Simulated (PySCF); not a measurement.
Method: ωB97X-D3(BJ)/def2-TZVP // PBE0-D3(BJ)/def2-SVP in PySCF. Gas-phase values, no solvent. Excitations are Tamm–Dancoff values on a coarser integration grid. The basis has no diffuse functions, so Rydberg states are missing or too high.

Reference species (SMILES): `c12C(C=Cc2cccc1)=C` (neutral, multiplicity 1).

```yaml
HOMO: -8.42 eV
brightest of the four lowest singlets (TDA): 5.80 eV
dipole_moment: 0.45 D
```

Changed species: `c1ccc2[se]ccc2c1` (E = [Se]; the reference has E = C(=C)).

Q: Give the shifts of the HOMO, brightest of the four lowest singlets (TDA) and dipole moment.

A: the HOMO increases by 0.12 eV, to -8.30 eV; the brightest of the four lowest singlets (TDA) increases by 0.31 eV, to 6.11 eV; the dipole moment rises by 0.17 D, to 0.62 D.
